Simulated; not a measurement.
Am+, configuration [Rn] 5f(up 3.5, down 3.5) 7s(up 0.5, down 0.5) (fractional occupations, a model configuration).

All-electron calculation, scalar-relativistic Kohn-Sham, SCAN, spin-polarised, spherical densities, finite nucleus; meta-GGA in the generalised Kohn-Sham scheme; Fermi nuclear charge, rms radius 5.9048 fm. Program: a radial shooting solver on a logarithmic mesh with Libxc functionals.

Energy parts (hartree):
total: -30370.3721
kinetic: 36164.9649
electron-nucleus: -77269.1743
Hartree: 11235.4163
exchange-correlation: -501.5790

Orbitals (lengths in bohr, moments of r in powers of bohr):
| orbital | occ. | eigenvalue (hartree) | <1/r> | <r^2> |
|---|---|---|---|---|
| 1s | 2 | -4613.481 | 130.0 | 0.0002390 |
| 2s | 2 | -874.9333 | 30.69 | 0.003551 |
| 2p | 6 | -718.8055 | 25.17 | 0.003231 |
| 3s | 2 | -223.9566 | 11.29 | 0.02273 |
| 3p | 6 | -180.7806 | 9.744 | 0.02469 |
| 3d | 10 | -144.9551 | 8.996 | 0.02065 |
| 4s | 2 | -58.59410 | 4.930 | 0.1042 |
| 4p | 6 | -44.45886 | 4.309 | 0.1224 |
| 4d | 10 | -30.77455 | 3.890 | 0.1332 |
| 4f | 14 | -16.55574 | 3.547 | 0.1301 |
| 5s | 2 | -13.34331 | 2.241 | 0.4391 |
| 5p | 6 | -8.91546 | 1.930 | 0.5592 |
| 5d | 10 | -4.37231 | 1.611 | 0.7702 |
| 6s | 2 | -2.10388 | 0.9476 | 2.166 |
| 6p | 6 | -1.08392 | 0.7367 | 3.445 |
| 7s | 1 | -0.33208 | 0.3390 | 15.43 |
| 5f | 7 | -0.32281 | 1.014 | 2.276 |

The highest occupied level is 5f at -8.784 eV. Summed over all electrons, <r^2> = 72.82 bohr^2, which gives a Langevin (diamagnetic) susceptibility term of -57.7 x 10^-6 cm^3/mol.

The run behind this took 0.33 s of wall time on one thread (processor not recorded).
